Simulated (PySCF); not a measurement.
PySCF input file for GeH₇NOSi, SMILES [OH][GeH2][NH][SiH3], HF/def2-TZVP. Geometry: ωB97X-D3(BJ)/def2-SVP. The structure was generated by enumeration, and PubChem lists no compound with its InChIKey, so it may never have been made. One conformer was computed; it need not be the lowest.

```python
import numpy as np
from pyscf import gto, scf, dft, lo
from pyscf.data import radii
from pyscf.prop.polarizability import rks as pol

mol = gto.M(
    atom='''
    O     2.08349303    0.62695823    0.07253523
    Ge    0.75134919   -0.55686355    0.08191849
    N    -0.75135163    0.12462738   -0.70503959
    Si   -2.17721126    0.72713303    0.08147526
    H     1.85908755    1.45325839    0.51531858
    H     0.35767252   -0.92345430    1.51976817
    H     1.31144855   -1.71679424   -0.74287249
    H    -0.69584046    0.22468498   -1.71561033
    H    -2.37223901    2.19665566   -0.12144904
    H    -2.01130111    0.46554889    1.54018880
    H    -3.41952710    0.05181456   -0.40239343
    ''',
    basis='def2-TZVP',
    charge=0,
    spin=0,
    max_memory=1600,
    verbose=4,
)
mf = scf.RHF(mol).density_fit(auxbasis='def2-universal-jkfit')
mf.conv_tol = 1e-10
mf.max_cycle = 100
mf.kernel()
mf.analyze()

# [left out here: the lines that compute and print the populations, bond orders and multipoles]
```

Output:

```
PySCF version 2.14.0

[INPUT] verbose = 4
[INPUT] num. atoms = 11
[INPUT] num. electrons = 68
[INPUT] charge = 0
[INPUT] spin (= nelec alpha-beta = 2S) = 0
[INPUT] symmetry False subgroup None
[INPUT] Mole.unit = angstrom
[INPUT] Symbol           X                Y                Z      unit          X                Y                Z       unit  Magmom
[INPUT]  1 O      2.083493030000   0.626958230000   0.072535230000 AA    3.937231209140   1.184779346242   0.137071719082 Bohr   0.0
[INPUT]  2 Ge     0.751349190000  -0.556863550000   0.081918490000 AA    1.419844193014  -1.052319598253   0.154803510638 Bohr   0.0
[INPUT]  3 N     -0.751351630000   0.124627380000  -0.705039590000 AA   -1.419848803946   0.235511615822  -1.332331732076 Bohr   0.0
[INPUT]  4 Si    -2.177211260000   0.727133030000   0.081475260000 AA   -4.114332996719   1.374082282825   0.153965927328 Bohr   0.0
[INPUT]  5 H      1.859087550000   1.453258390000   0.515318580000 AA    3.513166311089   2.746260345326   0.973810983100 Bohr   0.0
[INPUT]  6 H      0.357672520000  -0.923454300000   1.519768170000 AA    0.675903105083  -1.745075715552   2.871945614131 Bohr   0.0
[INPUT]  7 H      1.311448550000  -1.716794240000  -0.742872490000 AA    2.478278585958  -3.244270925831  -1.403825551574 Bohr   0.0
[INPUT]  8 H     -0.695840460000   0.224684980000  -1.715610330000 AA   -1.314947895791   0.424593076503  -3.242033660175 Bohr   0.0
[INPUT]  9 H     -2.372239010000   2.196655660000  -0.121449040000 AA   -4.482882030909   4.151077587376  -0.229505423691 Bohr   0.0
[INPUT] 10 H     -2.011301110000   0.465548890000   1.540188800000 AA   -3.800808251934   0.879759899695   2.910535012123 Bohr   0.0
[INPUT] 11 H     -3.419527100000   0.051814560000  -0.402393430000 AA   -6.461969694528   0.097915327665  -0.760413377024 Bohr   0.0

nuclear repulsion = 368.347053798859
number of shells = 79
number of NR pGTOs = 311
number of NR cGTOs = 189
basis = def2-TZVP
ecp = {}


******** <class 'pyscf.df.df_jk.DFRHF'> ********
method = DFRHF
initial guess = minao
damping factor = 0
level_shift factor = 0
DIIS = <class 'pyscf.scf.diis.CDIIS'>
diis_start_cycle = 1
diis_space = 8
diis_damp = 0
SCF conv_tol = 1e-10
SCF conv_tol_grad = None
SCF max_cycles = 100
direct_scf = False
Set gradient conv threshold to 1e-05
Initial guess from minao.
******** <class 'pyscf.df.df.DF'> ********
auxbasis = def2-universal-jkfit
init E= -2497.06962519681
  HOMO = -0.287915213960183  LUMO = 0.0415752521400933  gap/eV = 8.96589
cycle= 1 E= -2497.71901555802  delta_E= -0.649  |g|= 0.675  |ddm|= 2.34
  HOMO = -0.380211037497744  LUMO = 0.0974747584370853  gap/eV = 12.99849
cycle= 2 E= -2497.78717558114  delta_E= -0.0682  |g|= 0.455  |ddm|= 0.599
  HOMO = -0.406053180636498  LUMO = 0.102837942409246  gap/eV = 13.84763
cycle= 3 E= -2497.81585419434  delta_E= -0.0287  |g|= 0.0553  |ddm|= 0.241
  HOMO = -0.402951869210995  LUMO = 0.108237829249732  gap/eV = 13.91018
cycle= 4 E= -2497.81704773035  delta_E= -0.00119  |g|= 0.0127  |ddm|= 0.0717
  HOMO = -0.401443544397097  LUMO = 0.108311703064808  gap/eV = 13.87115
cycle= 5 E= -2497.81710067089  delta_E= -5.29e-05  |g|= 0.00479  |ddm|= 0.0151
  HOMO = -0.40253589300498  LUMO = 0.108061786704044  gap/eV = 13.89407
cycle= 6 E= -2497.81710683558  delta_E= -6.16e-06  |g|= 0.00123  |ddm|= 0.00387
  HOMO = -0.402350577695465  LUMO = 0.108096157554917  gap/eV = 13.88996
cycle= 7 E= -2497.81710754761  delta_E= -7.12e-07  |g|= 0.000312  |ddm|= 0.00181
  HOMO = -0.402346273518837  LUMO = 0.108094985965354  gap/eV = 13.88981
cycle= 8 E= -2497.81710760897  delta_E= -6.14e-08  |g|= 9e-05  |ddm|= 0.000566
  HOMO = -0.402348762698722  LUMO = 0.108093450883876  gap/eV = 13.88984
cycle= 9 E= -2497.81710761297  delta_E= -4e-09  |g|= 3.3e-05  |ddm|= 0.000145
  HOMO = -0.402343601792488  LUMO = 0.108093957150145  gap/eV = 13.88971
cycle= 10 E= -2497.81710761332  delta_E= -3.52e-10  |g|= 9.46e-06  |ddm|= 3.53e-05
  HOMO = -0.402343887628398  LUMO = 0.108093742200635  gap/eV = 13.88972
cycle= 11 E= -2497.81710761336  delta_E= -3.68e-11  |g|= 2.22e-06  |ddm|= 1.54e-05
  HOMO = -0.402343699616388  LUMO = 0.108093758424313  gap/eV = 13.88971
Extra cycle  E= -2497.81710761336  delta_E= -5e-12  |g|= 1.02e-06  |ddm|= 3.13e-06
converged SCF energy = -2497.81710761336
**** SCF Summaries ****
Total Energy =                       -2497.817107613363987
Nuclear Repulsion Energy =             368.347053798858894
One-electron Energy =                -4213.553482957841879
Two-electron Energy =                 1347.389321545618941
Two-electron Coulomb Energy =         1462.789436572398472
DFT Exchange-Correlation Energy =     -115.400115026779531
HOMO-LUMO gap [eV] =                    13.889710709813079
**** MO energy ****
MO #1   energy= -405.250489755886  occ= 2
MO #2   energy= -68.7839194133496  occ= 2
MO #3   energy= -52.1553783619679  occ= 2
MO #4   energy= -46.243463001972   occ= 2
MO #5   energy= -46.2434136431634  occ= 2
MO #6   energy= -46.2432034744538  occ= 2
[...]
pop of  0 O 4pz           0.00117
pop of  0 O 3dxy          0.00319
pop of  0 O 3dyz          0.00207
pop of  0 O 3dz^2         0.00160
pop of  0 O 3dxz          0.00240
pop of  0 O 3dx2-y2       0.00187
pop of  0 O 4dxy          0.00026
pop of  0 O 4dyz          0.00008
pop of  0 O 4dz^2         0.00016
pop of  0 O 4dxz          0.00022
pop of  0 O 4dx2-y2       0.00012
pop of  0 O 4f-3          0.00016
pop of  0 O 4f-2          0.00010
pop of  0 O 4f-1          0.00012
pop of  0 O 4f+0          0.00017
pop of  0 O 4f+1          0.00004
pop of  0 O 4f+2          0.00018
pop of  0 O 4f+3          0.00012
pop of  1 Ge 1s           1.99998
pop of  1 Ge 2s           1.99980
pop of  1 Ge 3s           1.99916
pop of  1 Ge 4s           0.96101
pop of  1 Ge 5s           0.00280
pop of  1 Ge 6s           0.00118
pop of  1 Ge 2px          1.99997
pop of  1 Ge 2py          1.99997
pop of  1 Ge 2pz          1.99997
pop of  1 Ge 3px          1.99983
pop of  1 Ge 3py          1.99984
pop of  1 Ge 3pz          1.99985
pop of  1 Ge 4px          0.51352
pop of  1 Ge 4py          0.61956
pop of  1 Ge 4pz          0.76319
pop of  1 Ge 5px          0.00976
pop of  1 Ge 5py          0.00846
pop of  1 Ge 5pz          0.00863
pop of  1 Ge 6px          0.00021
pop of  1 Ge 6py          0.00034
pop of  1 Ge 6pz          0.00039
pop of  1 Ge 3dxy         1.99962
pop of  1 Ge 3dyz         1.99981
pop of  1 Ge 3dz^2        1.99974
pop of  1 Ge 3dxz         1.99980
pop of  1 Ge 3dx2-y2      1.99984
pop of  1 Ge 4dxy         0.00851
pop of  1 Ge 4dyz         0.00638
pop of  1 Ge 4dz^2        0.00511
pop of  1 Ge 4dxz         0.00535
pop of  1 Ge 4dx2-y2      0.00622
pop of  1 Ge 5dxy         0.00253
pop of  1 Ge 5dyz         0.00288
pop of  1 Ge 5dz^2        0.00141
pop of  1 Ge 5dxz         0.00174
pop of  1 Ge 5dx2-y2      0.00311
pop of  1 Ge 6dxy         0.00062
pop of  1 Ge 6dyz         0.00036
pop of  1 Ge 6dz^2        0.00041
pop of  1 Ge 6dxz         0.00030
pop of  1 Ge 6dx2-y2      0.00082
pop of  1 Ge 4f-3         0.00086
pop of  1 Ge 4f-2         0.00097
pop of  1 Ge 4f-1         0.00037
pop of  1 Ge 4f+0         0.00070
pop of  1 Ge 4f+1         0.00028
pop of  1 Ge 4f+2         0.00026
pop of  1 Ge 4f+3         0.00161
pop of  2 N 1s            1.99999
pop of  2 N 2s            1.36935
pop of  2 N 3s            0.00115
pop of  2 N 4s            0.00287
pop of  2 N 5s            0.00017
pop of  2 N 2px           1.46300
pop of  2 N 2py           1.70711
pop of  2 N 2pz           1.28658
pop of  2 N 3px           0.00558
pop of  2 N 3py           0.02166
pop of  2 N 3pz           0.00140
pop of  2 N 4px           0.00350
pop of  2 N 4py           0.00084
pop of  2 N 4pz           0.00164
pop of  2 N 3dxy          0.00125
pop of  2 N 3dyz          0.00042
pop of  2 N 3dz^2         0.00128
pop of  2 N 3dxz          0.00085
pop of  2 N 3dx2-y2       0.00104
pop of  2 N 4dxy          0.00027
pop of  2 N 4dyz          0.00009
pop of  2 N 4dz^2         0.00018
pop of  2 N 4dxz          0.00016
pop of  2 N 4dx2-y2       0.00023
pop of  2 N 4f-3          0.00039
pop of  2 N 4f-2          0.00023
pop of  2 N 4f-1          0.00011
pop of  2 N 4f+0          0.00061
pop of  2 N 4f+1          0.00003
pop of  2 N 4f+2          0.00020
pop of  2 N 4f+3          0.00031
pop of  3 Si 1s           2.00000
pop of  3 Si 2s           1.99990
pop of  3 Si 3s           0.98294
pop of  3 Si 4s           0.00301
pop of  3 Si 5s           0.00006
pop of  3 Si 2px          1.99999
pop of  3 Si 2py          2.00000
pop of  3 Si 2pz          1.99999
pop of  3 Si 3px          0.64220
pop of  3 Si 3py          0.77184
pop of  3 Si 3pz          0.71549
pop of  3 Si 4px          0.00879
pop of  3 Si 4py          0.00988
pop of  3 Si 4pz          0.00922
pop of  3 Si 5px          0.00092
pop of  3 Si 5py          0.00052
pop of  3 Si 5pz          0.00050
pop of  3 Si 6px          0.00002
pop of  3 Si 6py          0.00001
pop of  3 Si 6pz          0.00001
pop of  3 Si 3dxy         0.01223
pop of  3 Si 3dyz         0.00613
pop of  3 Si 3dz^2        0.01328
pop of  3 Si 3dxz         0.00728
pop of  3 Si 3dx2-y2      0.01716
pop of  3 Si 4dxy         0.00127
pop of  3 Si 4dyz         0.00051
pop of  3 Si 4dz^2        0.00269
pop of  3 Si 4dxz         0.00132
pop of  3 Si 4dx2-y2      0.00205
pop of  3 Si 4f-3         0.00103
pop of  3 Si 4f-2         0.00007
pop of  3 Si 4f-1         0.00030
pop of  3 Si 4f+0         0.00081
pop of  3 Si 4f+1         0.00020
pop of  3 Si 4f+2         0.00012
pop of  3 Si 4f+3         0.00086
pop of  4 H 1s            0.64514
pop of  4 H 2s            0.00780
pop of  4 H 3s            0.00507
pop of  4 H 2px           0.00142
pop of  4 H 2py           0.00120
pop of  4 H 2pz           0.00157
pop of  5 H 1s            1.12630
pop of  5 H 2s            0.00309
pop of  5 H 3s            0.00100
pop of  5 H 2px           0.00029
pop of  5 H 2py           0.00029
pop of  5 H 2pz           0.00362
pop of  6 H 1s            1.11604
pop of  6 H 2s            0.00357
pop of  6 H 3s            0.00076
pop of  6 H 2px           0.00069
pop of  6 H 2py           0.00219
pop of  6 H 2pz           0.00129
pop of  7 H 1s            0.75708
pop of  7 H 2s            0.00499
pop of  7 H 3s            0.00307
pop of  7 H 2px           0.00049
pop of  7 H 2py           0.00124
pop of  7 H 2pz           0.00104
pop of  8 H 1s            1.15393
pop of  8 H 2s            0.00278
pop of  8 H 3s            0.00182
pop of  8 H 2px           0.00018
pop of  8 H 2py           0.00560
pop of  8 H 2pz           0.00026
pop of  9 H 1s            1.14172
pop of  9 H 2s            0.00259
pop of  9 H 3s            0.00099
pop of  9 H 2px           0.00014
pop of  9 H 2py           0.00026
pop of  9 H 2pz           0.00520
pop of  10 H 1s           1.14889
pop of  10 H 2s           0.00288
pop of  10 H 3s           0.00167
pop of  10 H 2px          0.00389
pop of  10 H 2py          0.00129
pop of  10 H 2pz          0.00083
 [note: PySCF takes these on meta-Lowdin orbitals]
 ** Mulliken atomic charges  **
charge of    0O =     -0.81375
charge of    1Ge =      1.06298
charge of    2N =     -0.87250
charge of    3Si =      0.78742
charge of    4H =      0.33780
charge of    5H =     -0.13458
charge of    6H =     -0.12453
charge of    7H =      0.23209
charge of    8H =     -0.16458
charge of    9H =     -0.15090
charge of   10H =     -0.15945
Dipole moment(X, Y, Z, Debye): -0.99783,  0.13939, -0.08882
Mulliken charges [-0.6959  0.682  -0.7747  0.4583  0.3317 -0.0224 -0.0197  0.2472 -0.0747
 -0.0606 -0.0712] spin [0. 0. 0. 0. 0. 0. 0. 0. 0. 0. 0.]
lowdin charges [-0.3104  0.4485 -0.334   0.2169  0.1618 -0.078  -0.0799  0.1681 -0.0693
 -0.0569 -0.0667] spin [0. 0. 0. 0. 0. 0. 0. 0. 0. 0. 0.]
meta_lowdin charges [-0.8138  1.063  -0.8725  0.7874  0.3378 -0.1346 -0.1245  0.2321 -0.1646
 -0.1509 -0.1595] spin [0. 0. 0. 0. 0. 0. 0. 0. 0. 0. 0.]
IAO charges [-0.8464  1.193  -1.0125  0.9597  0.3563 -0.1696 -0.1578  0.264  -0.203
 -0.1867 -0.197 ] spin [0. 0. 0. 0. 0. 0. 0. 0. 0. 0. 0.]
bond order O1-Ge2: Mayer 0.947, Wiberg (Lowdin) 1.416
bond order Ge2-N3: Mayer 0.929, Wiberg (Lowdin) 1.273
bond order Ge2-Si4: Mayer 0.026, Wiberg (Lowdin) 0.185
bond order N3-Si4: Mayer 1.054, Wiberg (Lowdin) 1.453
bond order O1-H5: Mayer 0.883, Wiberg (Lowdin) 1.057
bond order Ge2-H6: Mayer 0.976, Wiberg (Lowdin) 0.936
bond order Ge2-H7: Mayer 0.980, Wiberg (Lowdin) 0.944
bond order N3-H8: Mayer 0.903, Wiberg (Lowdin) 0.911
bond order Si4-H9: Mayer 0.965, Wiberg (Lowdin) 0.968
bond order Si4-H10: Mayer 0.970, Wiberg (Lowdin) 0.954
bond order Si4-H11: Mayer 0.969, Wiberg (Lowdin) 0.968
dipole / D [-0.9978  0.1394 -0.0888] traceless quadrupole (Buckingham) / D A [[-9.7668  0.0844  2.8708]
 [ 0.0844  4.0323  1.3697]
 [ 2.8708  1.3697  5.7345]]
ESP charges [-0.7693  0.7966 -0.8311  0.4982  0.4403 -0.1109 -0.0946  0.3961 -0.1151
 -0.0925 -0.1177]
Isotropic polarizability 59.6110839303
Polarizability anisotropy 10.2061365821
```

Self-consistency was reached. Polarizabilities are in bohr³. The anisotropy PySCF prints uses only the diagonal elements of the tensor in this frame; it leaves out the off-diagonal ones (xy is −4.22 bohr³), so the rotation-invariant anisotropy is larger.

Cost: around 22 core-seconds (rough).
